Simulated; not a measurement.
System: C3H8S, charge 0, singlet. C3H8S (propane-2-thiol, SMILES C(S)(C)C).
B3LYP-D3(BJ)/def2-TZVP minimum from the program:
```xyz
12

C      0.1420     1.5627    -0.5871
C     -0.3138     0.3858     0.2672
C     -1.6555    -0.1760    -0.1875
S      0.9755    -0.9220     0.3763
H     -0.6067     2.3594    -0.5665
H      0.2733     1.2546    -1.6269
H      1.0893     1.9665    -0.2320
H     -0.3980     0.7119     1.3072
H     -1.5891    -0.5469    -1.2129
H     -1.9766    -0.9991     0.4495
H     -2.4217     0.6037    -0.1630
H      0.9854    -1.2329    -0.9319
```
Charge 0, spin multiplicity 1.

Total energies in hartree. UHF or UKS for unpaired electrons; spin-orbit terms are left out. Correlated methods leave the cores frozen. No relativity. Where a partner has so few electrons that a lower coupled-cluster level is exact, that level stands in.

```csv
species,HF/cc-pV(T+d)Z,CCSD(T)/cc-pV(T+d)Z,HF/cc-pV(Q+d)Z,CCSD(T)/cc-pV(Q+d)Z,CCSD(T)/cc-pV(D+d)Z,CCSDT(Q)/cc-pV(D+d)Z
1: C3H8S (SMILES SC(C)C),-515.85554,-516.65531,-515.86678,-516.70953,-516.46283,-516.46502
2: C (triplet),-37.69157,-37.78076,-37.69331,-37.78654,-37.76038,-37.76071
3: S (triplet),-397.50938,-397.65444,-397.51264,-397.66785,-397.60412,-397.60456
4: H (doublet),-0.49981,-0.49981,-0.49995,-0.49995,-0.49928,-0.49928
```

**Question.** Work out the atomisation energy (electronic, to ground-state atoms) in kcal/mol: take Hartree-Fock from cc-pV(Q+d)Z, extrapolate the CCSD(T) correlation energy as X^-3 (X = 3, 4), and add CCSDT(Q) - CCSD(T) in cc-pV(D+d)Z. 1 hartree = 627.51 kcal/mol.

**Answer.** 
Species 1: correlation (64·(-0.84275) - 27·(-0.79977))/37 = -0.87411; step -0.00219; E1 = -515.86678 + (-0.87411) + (-0.00219) = -516.74308
Species 2: correlation (64·(-0.09323) - 27·(-0.08919))/37 = -0.09618; step -0.00033; E2 = -37.69331 + (-0.09618) + (-0.00033) = -37.78982
Species 3: correlation (64·(-0.15521) - 27·(-0.14506))/37 = -0.16262; step -0.00044; E3 = -397.51264 + (-0.16262) + (-0.00044) = -397.67570
Species 4: correlation (64·(0.00000) - 27·(0.00000))/37 = 0.00000; step +0.00000; E4 = -0.49995 + (0.00000) + (+0.00000) = -0.49995
-1·E1 +3·E2 +1·E3 +8·E4 = 1.69832 hartree = 1065.7 kcal/mol.
